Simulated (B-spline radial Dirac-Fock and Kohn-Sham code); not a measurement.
## The K-LL Auger spectrum of Md⁴⁷⁺

System: Md⁴⁷⁺, configuration [Kr] 4d10 4f8.

Model: relaxed Dirac-Fock hole states (ΔSCF) with Breit and QED corrections and a finite nucleus. Program: an atomic code on a B-spline grid. The two-hole levels come from diagonalising the Coulomb interaction among the jj configurations; intensities are independent-particle Coulomb rates. Kinetic energies are from the vacuum level. Correlation energy is missing from these numbers. Open outer shells are spectators and are not coupled to the holes. The rates lack the Breit term, which in heavy atoms raises K-L1L1 and K-L1L2. Labels follow the leading weight; the literature often keeps the label of the LS limit.

| kinetic energy (eV) | J | leading jj holes (weight) | leading LS term (weight) | intensity (%) |
| --- | --- | --- | --- | --- |
| 86235.0 | 0 | L1L1 (1.00) | ¹S0 (1.00) | 18.2 |
| 87188.4 | 1 | L1L2 (1.00) | ³P1 (0.65) | 27.2 |
| 87249.4 | 0 | L1L2 (1.00) | ³P0 (1.00) | 5.5 |
| 88017.8 | 0 | L2L2 (1.00) | ³P0 (0.66) | 2.2 |
| 93272.0 | 1 | L1L3 (1.00) | ¹P1 (0.65) | 9.4 |
| 93397.0 | 2 | L1L3 (1.00) | ³P2 (1.00) | 3.2 |
| 94218.9 | 2 | L2L3 (1.00) | ¹D2 (0.67) | 26.7 |
| 94253.8 | 1 | L2L3 (1.00) | ³P1 (1.00) | 0.3 |
| 100296.2 | 0 | L3L3 (1.00) | ¹S0 (0.66) | 0.6 |
| 100369.8 | 2 | L3L3 (1.00) | ³P2 (0.67) | 6.7 |

The strongest line, by its leading LS label ³P1, lies at 87188.4 eV. The mean weight of the leading component is 1.00 in jj and 0.80 in LS coupling, so jj labels describe these levels better.

Values without a named source are computed, but for edge energies of neutral atoms, which are taken from tables.
